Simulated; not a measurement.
Reactions of `CCC(C)C(C)CC`.

Program: an electronic-structure code. Geometries: PBE0-D4/def2-TZVP. ΔE: electronic, gas phase. CBS: MP2 limit from def2 TZ/QZ plus the TZ coupled-cluster correction, frozen cores. This one scheme is used for every species. Elements past krypton have def2 core potentials. For Zr outer-core shells are correlated without core-valence functions, which leaves a few kJ/mol of doubt a bond. Scalar relativity is left out up to krypton. One conformer a species, not always the lowest.

| reaction | CCSD(T)/CBS(def2) (kcal/mol) |
| --- | --- |
| `CC[C@@H](C)[C@H](C)CC` + `C=CCl` → `C=C(C)Cl` + `CCC(C)C(C)C` | -4.9 |
| `CC[C@@H](C)[C@H](C)CC` + NH₃ → `CCC(C)N` + `CCCC` | ? |
| `CC[C@@H](C)[C@H](C)CC` + H₂O → `CCC(C)O` + `CCCC` | ? |
| `CC[C@@H](C)[C@H](C)CC` → `CC(C)CC(C)(C)C` | -1.3 |
| `CC[C@@H](C)[C@H](C)CC` + `CC[O][Zr]([OH])([OH])[O]CC` → `CC[O][Zr]([OH])([O]CC)[O]CC` + `CCC(C)CC` | 8.5 |
| `CC[C@@H](C)[C@H](C)CC` → `CCC(C)(CC)CC` | -0.8 |
| `CC[C@@H](C)[C@H](C)CC` + `C[NH][AlH2]` → `CC[N](C)[AlH2]` + `CCC(C)CC` | 6.8 |
| `CC[C@@H](C)[C@H](C)CC` + `C[NH][ZnH]` → `C[N](C)[ZnH]` + `CCC(C)C(C)C` | ? |
| `CC[C@@H](C)[C@H](C)CC` + `C[NH][Al]([Cl])[Cl]` → `CC[N](C)[Al]([Cl])[Cl]` + `CCC(C)CC` | 6.0 |
| `CC[C@@H](C)[C@H](C)CC` + H–F → `CCC(C)F` + `CCCC` | 6.1 |

Task: Fill in the missing values. (Best estimate.)

Result: Computed: `CC[C@@H](C)[C@H](C)CC` + NH₃ → `CCC(C)N` + `CCCC`: +6.7 kcal/mol; `CC[C@@H](C)[C@H](C)CC` + H₂O → `CCC(C)O` + `CCCC`: +8.3 kcal/mol; `CC[C@@H](C)[C@H](C)CC` + `C[NH][ZnH]` → `C[N](C)[ZnH]` + `CCC(C)C(C)C`: +7.0 kcal/mol.

Largest T1 diagnostic: 0.015, for `C[NH][ZnH]`.

Wall-clock times of runs on species here (2 to 27 atoms): PBE0-D4/def2-TZVP relaxation (22 runs), 0.76 s to 4.4 min each on 2 to 11 threads, plus one NVIDIA H100 GPU for 8 of the runs; PBE0-D4/def2-TZVP vibrational analysis (14 runs), 0.8 s to 4 min each on 2 to 4 threads. They ran on various AMD EPYC, Arm Neoverse and Intel Xeon processors (where recorded). Some hosts and some GPUs were shared, and the program was a development build.
